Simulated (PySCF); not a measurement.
The dipole of `CC(C)O[C@@H]1C[C@]1([SiH3])C=O` from its density and from atomic charges.

Coordinates (GFN2-xTB, Å) and charges (e) from the PBE0/pcSseg-1 density (PySCF):

| atom | x | y | z | Mulliken | IAO | Hirshfeld | ESP-fitted |
| --- | --- | --- | --- | --- | --- | --- | --- |
| C1 | -2.469 | 0.728 | 0.412 | -0.2393 | -0.4369 | -0.1281 | -0.6021 |
| C2 | -1.879 | -0.489 | -0.302 | -0.0761 | +0.1090 | +0.0551 | +0.6362 |
| C3 | -2.681 | -0.848 | -1.547 | -0.2106 | -0.4231 | -0.1226 | -0.6202 |
| O4 | -0.544 | -0.255 | -0.737 | -0.4958 | -0.3928 | -0.1208 | -0.4337 |
| C5 | 0.398 | -0.203 | 0.277 | +0.1872 | +0.0888 | +0.0403 | +0.0918 |
| C6 | 0.924 | 1.096 | 0.769 | -0.1064 | -0.2987 | -0.0864 | -0.4674 |
| C7 | 1.809 | 0.210 | -0.094 | -0.7147 | -0.3230 | -0.1025 | -0.0298 |
| Si8 | 3.326 | -0.716 | 0.563 | +0.5900 | +0.6137 | +0.2997 | +0.3118 |
| C9 | 2.052 | 0.632 | -1.469 | +0.4088 | +0.2698 | +0.1246 | +0.3851 |
| O10 | 3.084 | 0.360 | -2.035 | -0.3725 | -0.4027 | -0.2154 | -0.4473 |
| H11 | -2.458 | 1.587 | -0.255 | +0.1128 | +0.1430 | +0.0404 | +0.1640 |
| H12 | -3.495 | 0.522 | 0.704 | +0.1172 | +0.1460 | +0.0462 | +0.1441 |
| H13 | -1.893 | 0.967 | 1.303 | +0.1241 | +0.1420 | +0.0374 | +0.1483 |
| H14 | -1.876 | -1.346 | 0.394 | +0.0999 | +0.1124 | +0.0327 | -0.0353 |
| H15 | -2.225 | -1.698 | -2.048 | +0.1248 | +0.1526 | +0.0437 | +0.1510 |
| H16 | -2.687 | -0.006 | -2.233 | +0.1151 | +0.1460 | +0.0428 | +0.1710 |
| H17 | -3.703 | -1.099 | -1.276 | +0.1122 | +0.1438 | +0.0464 | +0.1562 |
| H18 | 0.312 | -1.021 | 0.994 | +0.1200 | +0.1303 | +0.0460 | +0.0964 |
| H19 | 0.543 | 1.997 | 0.310 | +0.1404 | +0.1576 | +0.0533 | +0.1881 |
| H20 | 1.189 | 1.198 | 1.811 | +0.1412 | +0.1579 | +0.0548 | +0.1819 |
| H21 | 3.531 | -1.928 | -0.221 | -0.0652 | -0.1061 | -0.0714 | -0.0639 |
| H22 | 3.005 | -1.073 | 1.952 | -0.1158 | -0.1371 | -0.0866 | -0.1128 |
| H23 | 4.468 | 0.190 | 0.540 | -0.0696 | -0.1068 | -0.0726 | -0.0609 |
| H24 | 1.256 | 1.213 | -1.967 | +0.0722 | +0.1142 | +0.0427 | +0.0475 |

Task: Compute μ = Σ q r for each scheme (1 e·Å = 4.803 D) and compare with the dipole of the full density.

Result: The full density gives (-3.52, 0.40, 2.52) D, 4.35 D in size; dipole vectors point from the negative to the positive end.

```
    scheme     μx     μy    μz  size (D)  share of the full size (%)  angle to the full dipole (°)
  Mulliken  -3.48   0.51  3.69      5.10                         117                            11
       IAO  -3.18  -0.13  3.54      4.76                         109                            14
 Hirshfeld  -2.43   0.12  1.50      2.86                          66                             5
ESP-fitted  -3.53   0.44  2.53      4.37                         101                             1
```

Task: Which set comes closest?

Result: Length of the difference vector: ESP-fitted 0.05 D, Mulliken 1.18 D, IAO 1.20 D, Hirshfeld 1.52 D. Closest: ESP-fitted. 

Task: What is left for the Hirshfeld atoms' own dipoles?

Result: The shares of the density sum to the whole, so what Σ q r misses lies in dipoles about the nuclei. The atomic dipoles sum to (-3.52, 0.40, 2.52) − (-2.43, 0.12, 1.50) = (-1.09, 0.28, 1.02) D, 1.52 D in size.

Task: With the origin at the mean of the coordinates, (0.000, 0.001, -0.173) Å, which are the largest single terms, by size, of the IAO dipole along the direction of the full one?

Result: Si8 -6.87, O10 +6.85, C1 -5.04, C9 -3.05, C3 -2.63 D; all 24 atoms together +4.61 D. The single terms depend on the origin, their sum doesn't.

Task: Give the size of the full dipole in other units.

Result: 4.35 D = 1.710 au = 0.905 e·Å = 14.50 × 10⁻³⁰ C·m.

One conformer (not necessarily the lowest) at the GFN2-xTB geometry, without solvent, vibrations or thermal averaging.

The run behind these numbers computed NMR shieldings as well. On one thread, Arm Neoverse V2 (aarch64), no GPU (shared host), this took 66 s of wall time (with the writing of density and orbital grids) and 1.2 GiB of memory at its peak.

Conformer computed: `[CH3:1][CH:2]([CH3:3])[O:4][C@@H:5]1[CH2:6][C@:7]1([SiH3:8])[CH:9]=[O:10]`: C1–C2–O4–C5 72°, C2–O4–C5–C6 -102°, C6–C7–C9–O10 150°.
